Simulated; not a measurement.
H3O3Y, SMILES `[OH][Y]([OH])[OH]`. Total charge 0; spin multiplicity 1. Y: def2 effective core potential.

Cartesian coordinates in Å:
```
O -0.784 -0.408 -1.825
Y 0.000 0.000 0.000
O 0.893 1.788 0.344
O -0.108 -1.381 1.482
H -1.153 -0.600 -2.681
H 1.311 2.628 0.503
H -0.159 -2.028 2.178
```

Q: List the harmonic frequencies (cm⁻¹, unscaled) at PBE0-D4/def2-TZVP. (Best estimate.)

A: Computed: 59, 142, 142, 195, 289, 289, 425, 425, 439, 612, 617, 617, 4004, 4004, 4005.

Q: Is this a minimum?

A: Yes, all 15 modes are real.

Q: Give the ideal-gas thermochemistry at 298.15 K and 1 bar (rigid rotor, harmonic oscillator; point group D3h, symmetry number 6).

A: Zero-point energy 97.3 kJ/mol; H(298) − E = 120.0 kJ/mol; entropy 345.5 J/(mol·K), of which translation 170.5, rotation 95.4, vibration 79.7; G(298) − E = 17.0 kJ/mol. Modes under 100 cm⁻¹ are hindered rotations or soft bends, so the harmonic entropy is rough.

Q: And at 400, 500, 600, 800 and 1000 K?

A: 
```csv
T (K),H − E (kJ/mol),S (J/mol/K),G − E (kJ/mol)
400,131.6,379.1,-20.0
500,143.7,406.1,-59.3
600,156.2,428.8,-101.1
800,181.8,465.6,-190.7
1000,208.1,494.9,-286.8
```

Wall-clock times of runs on this molecule (7 atoms): PBE0-D4/def2-TZVP relaxation, 19 s; PBE0-D4/def2-TZVP vibrational analysis, 46 s. They ran on 4 threads of Arm Neoverse V1. The hosts were shared, so the times are rough. The program was a development build.
